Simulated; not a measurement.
`[SiH3][NH][Al]1[O][CH]1Cl`. Charge 0, multiplicity 1. All single points use the PBE0-D4/def2-TZVP geometry. It is one conformer, not always the lowest.

```xyz
11

Si   -2.011   -0.557   -0.940
N    -0.731    0.597   -0.719
Al    0.668    0.432    0.332
O     1.370   -0.649    1.458
C     2.273    0.470    1.305
Cl    3.829    0.019    0.551
H    -1.692   -1.699   -0.047
H    -3.331    0.018   -0.572
H    -2.087   -1.025   -2.349
H    -0.807    1.443   -1.268
H     2.518    0.950    2.249
```

(1) What is the dipole moment at B3LYP/def2-TZVPP? (Estimate.)

(2) And with PBE, r2SCAN, ωB97M-V? (An estimate is asked.)

(3) Give the Mulliken charges with B3LYP, ωB97M-V, PBE in def2-TZVPP. (An estimate is asked.)

Results:

(1) Computed: 4.64 D, with components (-3.46, 2.53, -1.77) D in this frame, pointing from negative to positive charge.

(2) The calculation gave: PBE 4.31 D, r2SCAN 4.56 D, ωB97M-V 4.76 D.

(3) The calculation gave: 
```tsv
atom	B3LYP	ωB97M-V	PBE
Si1	0.30	0.21	0.23
N2	-0.30	-0.31	-0.24
Al3	0.42	0.46	0.31
O4	-0.38	-0.38	-0.31
C5	0.07	0.00	0.06
Cl6	-0.17	-0.14	-0.15
H7	-0.04	-0.01	-0.03
H8	-0.06	-0.03	-0.05
H9	-0.06	-0.03	-0.05
H10	0.12	0.10	0.13
H11	0.12	0.13	0.11
```

B3LYP here is the variant with VWN-RPA as its local correlation; programs differ in this.

Wall times of runs on this molecule (11 atoms): PBE0-D4/def2-TZVPP single point, 2.5 s; B97M-V/def2-TZVPP single point, 5.5 s; wB97M-V/def2-TZVPP single point, 8 s; PBE0-D4/def2-TZVP relaxation, 37 s; PBE0-D4/def2-TZVP vibrational analysis, 2.1 min. They ran on 4 threads of Intel Xeon 6975P-C. The hosts were shared with other jobs. The program was a development build.
